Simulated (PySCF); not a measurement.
Here is a job for PySCF.
```python
from pyscf import gto, scf, dft

mol = gto.M(
    atom='''
C     0.04765939    0.08243276   -0.05118241
O     0.27214038    1.15850639   -0.57845970
O    -1.15674511   -0.20174152    0.49367599
H    -1.74941322    0.55735887    0.38773571
C     0.98018779   -0.98897084    0.06432854
H     0.69019151   -1.90286014    0.54732555
H     1.96897649   -0.86938916   -0.33566831
''',
    basis='3-21g',
    spin=1,
    verbose=4,
)

mf = dft.UKS(mol)
mf.xc = 'pbe'
mf.kernel()
mf.analyze()
```

Task: What <S^2> does PBE/3-21G (PySCF) give?

Result: 0.755

Task: Predict the dipole moment from PBE/3-21G.

Result: 1.32 D

Task: What is the computed HOMO energy (PBE/3-21G)?

Result: -5.69 eV

Task: Predict the number of basis functions from PBE/3-21G.

Result: 42

Task: Predict the nuclear repulsion energy from PBE/3-21G.

Result: 113.9632 Eh

These values belong to the state on which the SCF converged, which isn't shown to be the lowest.
